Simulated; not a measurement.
AlCl₃H₄OSi, SMILES `[SiH3][OH+][Al-]([Cl])([Cl])[Cl]`. Charge 0, multiplicity 1.

```xyz
10

Si   -1.225    1.041    0.067
O     0.277    0.394   -0.451
Al    1.069   -1.264    0.081
Cl    0.288   -1.407    2.039
Cl    3.091   -0.695   -0.138
Cl    0.325   -2.674   -1.284
H    -1.570    2.046   -0.964
H    -1.046    1.672    1.389
H    -2.145   -0.107    0.079
H     0.936    0.996   -0.818
```

**Question.** What are the harmonic wavenumbers in cm⁻¹ at PBE0-D4/def2-TZVP (finite differences of forces, unscaled)? (An estimate is asked.)

**Answer.** The calculation gave: 28, 70, 118, 120, 144, 164, 174, 224, 299, 377, 447, 563, 577, 696, 715, 773, 934, 947, 961, 1075, 2262, 2290, 2318, 3825.

**Question.** Is this a minimum?

**Answer.** Yes, all 24 modes are real.

**Question.** Give the ideal-gas thermochemistry at 298.15 K and 1 bar (rigid rotor, harmonic oscillator; point group C1, symmetry number 1).

**Answer.** Zero-point energy 120.2 kJ/mol; H(298) − E = 149.4 kJ/mol; entropy 432.5 J/(mol·K), of which translation 173.7, rotation 127.1, vibration 131.6; G(298) − E = 20.4 kJ/mol. Modes under 100 cm⁻¹ are hindered rotations or soft bends, so the harmonic entropy is rough.

**Question.** Rotational constants (cm⁻¹)?

**Answer.** 0.03969, 0.02808, 0.02651.

Wall times of runs on this molecule (10 atoms): PBE0-D4/def2-TZVP relaxation, 32 s; PBE0-D4/def2-TZVP vibrational analysis, 9 min. They ran on one NVIDIA H100 GPU, with 2 threads (processor not recorded). Some GPUs were shared with other jobs. The program was a development build.
